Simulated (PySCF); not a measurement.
Species: Zr(CCH)4, C8H4Zr (singlet state).
Bonds: Zr1–C2, Zr1–C5, Zr1–C8, Zr1–C11, C2–C3, C5–C6, C8–C9, C11–C12. Hydrogens: H4 on C3; H7 on C6; H10 on C9; H13 on C12.

The calculation used PySCF, PBE0-D3(BJ)/def2-SVP geometry optimisation, gas phase, def2 core potentials past Kr.

Question: What internal coordinates does the optimisation give?

Answer: 
```json
{"bond": "Zr1–C2 and 3 like bonds", "length (bohr)": "4.102"}
{"bond": "C2–C3 and 3 like bonds", "length (bohr)": "2.321"}
{"bond": "C3–H4 and 3 like bonds", "length (bohr)": "2.036"}
```

Bonds in one row agree within 0.02 bohr and their mean is given. A selection of angles:
```json
{"angle": "C2–Zr1–C5", "degrees": "108.7"}
{"angle": "Zr1–C2–C3", "degrees": "179.3"}
```

All 4 C–Zr bonds measure 2.169 to 2.172 Å. Zr1 (zirconium bonded to 4 C) is tetrahedral (angles from 108.7° to 110.0°). All 4 C–C bonds measure 1.228 Å.

Stationary, but not proved a minimum.

The PBE0-D3(BJ)/def2-SVP geometry optimisation behind this (13 atoms in its input) needed 4.3 min (wall time) on one thread of Arm Neoverse N1, with a peak memory of 0.64 GiB. The host was shared with other jobs, which can slow a run.
